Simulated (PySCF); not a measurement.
# Finite-field polarisability of O (oxygen, neutral)

[He] 2s2 2p4, high-spin 3P determinant. All numbers are calculated (PySCF 2.14, the non-relativistic Hamiltonian (point nucleus), in aug-cc-pVTZ with one added diffuse shell each of s, p, d, f type (6s5p4d3f, 62 functions)). Frozen: 1s2. Energy changes in a uniform field (μhartree):

```csv
axis,F (au),HF,MP2,CCSD,CCSD(T)
x,0.0066,-99.787,-107.053,-106.987,-108.303
x,0.0132,-399.346,-428.496,-428.243,-433.529
y,0.0062,-99.645,-110.671,-111.827,-113.905
y,0.0124,-399.222,-443.576,-448.233,-456.620
```

By symmetry the remaining axis equals x.

**Question.** Derive α along x at CCSD(T) from the two fields.

**Answer.** With ΔE = −αF²/2 − γF⁴/24, α = −(16 ΔE(F) − ΔE(2F))/(6F²) = 4.971 bohr³.

**Question.** And the mean polarisability at each level?

**Answer.** The components xx, yy, zz at CCSD(T) are 4.971, 5.922, 4.971, the third axis being equal by symmetry to one of the two computed. Means: HF 4.781, MP2 5.194, CCSD 5.212, CCSD(T) 5.288 bohr³. Reference: 5.3 ± 0.2 bohr³ (recommended; Schwerdtfeger and Nagle, table of static dipole polarizabilities (2023 update)).
